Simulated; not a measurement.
Basis-set series for C3H2F4, SMILES `C=C(F)C(F)(F)F`. Total charge 0; spin multiplicity 1. The geometry is a stationary point of PBE0-D4/def2-TZVP.

| functional | basis | functions | energy (Eh) | HOMO (eV) | LUMO (eV) |
| --- | --- | --- | --- | --- | --- |
| PBE0-D4 | def2-SVP | 108 | -513.97357 | -8.46 | -0.52 |
| PBE0-D4 | def2-QZVPP | 459 | -514.61332 | -8.59 | -0.79 |
| ωB97M-V | def2-SVP | 108 | -514.33732 | -10.74 | 1.78 |
| ωB97M-V | def2-QZVPP | 459 | -514.98979 | -10.88 | 1.35 |

Give the rows for def2-TZVPP. (An estimate is asked.)

The calculation gave: 
```csv
functional,basis,functions,energy (Eh),HOMO (eV),LUMO (eV)
PBE0-D4,def2-TZVPP,245,-514.58738,-8.55,-0.72
ωB97M-V,def2-TZVPP,245,-514.96542,-10.85,1.49
```

Positive LUMOs are unbound and depend on the basis.

Program: an electronic-structure code.

Wall times of runs on this molecule (9 atoms): PBE0-D4/def2-SVP single point, 1.2 s; PBE0-D4/def2-TZVP vibrational analysis, 1.9 min. They ran on 4 threads (processor not recorded). The program was a development build.
